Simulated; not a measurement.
Coupled-cluster diagnostics for AlMe2(k2-BH4) (C2H10AlB).

Geometry of the singlet (r2SCAN-D4/def2-SVP):

```xyz
14

Al   -0.0727    0.0860    0.1414
C     0.0403    2.0299    0.1345
H    -0.9598    2.4932    0.1995
H     0.5278    2.4224   -0.7724
H     0.6088    2.4045    1.0037
C    -0.8550   -1.0355    1.5275
H    -0.8487   -2.1047    1.2605
H    -1.9006   -0.7516    1.7393
H    -0.3095   -0.9320    2.4822
B     0.7771   -0.9511   -1.5906
H     1.2840   -0.3180   -2.4865
H     0.7381   -2.1575   -1.6480
H    -0.4332   -0.5401   -1.4778
H     1.4035   -0.6455   -0.5133
```

Correlated methods freeze 8 core orbitals.

(1) Estimate the CCSD(T) correlation energy, the shares of MP2 and (T), T1 and the reference's ⟨S²⟩ for: charge 0, singlet, own geometry in def2-TZVPP; and the rough time on 4 threads of Arm Neoverse V2 on a shared host.

## Answers

(1) 
```csv
state,basis,correlation (eV),MP2 share (%),(T) share (%),T1,⟨S²⟩ (pure),wall time
"charge 0, singlet, own geometry",def2-TZVPP,-18.252,87.7,3.4,0.010,0.00 (0.00),7.2 min
```
Customary marks for T1 are 0.02 (closed shells), 0.045 (open shells) and about 0.05 (3d metals). T1 stays under 0.02 throughout.
